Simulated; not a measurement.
`O=C(O)C[SiH2]F` + `F[SiH2]F` → `F[SiH2]C[SiH](F)F` + `O=CO`  (formal exchange of groups at a C–C bond)

Calculated with an electronic-structure code (gas phase, PBE0-D4/def2-TZVP geometries, no zero-point term in ΔE). CCSD(T)/CBS adds triple-zeta CCSD(T) − MP2 to the extrapolated MP2 energy (def2 sets, frozen cores). This one scheme is used for every species. DFT in def2-TZVPP. One conformer a species, not always the lowest.

```csv
level,ΔE (kJ/mol)
r2SCAN,-38.5
MP2/def2-QZVPP,-36.8
```

(1) What does CCSD(T)/CBS give? (An estimate is asked.)

Largest T1 diagnostic among the species: 0.016.

Results:

(1) Computed: -35.9 kJ/mol. The listed levels differ from it by -2.6, -0.9 kJ/mol.

In def2-TZVPP, CCSD(T) changes the Hartree–Fock value by −5.8 kJ/mol (the triples alone add −0.4 kJ/mol) and MP2 changes it by −7.2 kJ/mol.

CCSD(T)/CBS has its own doubt, a few kJ/mol and more with outer-core shells, so smaller differences from it don't rank the levels.

Wall-clock times of runs on species here: CCSD(T)/def2-QZVPP single point (2 runs), 11 s to 8 min each. They ran on 2 to 4 threads of AMD EPYC or Arm Neoverse V2. Shared hosts; development build.
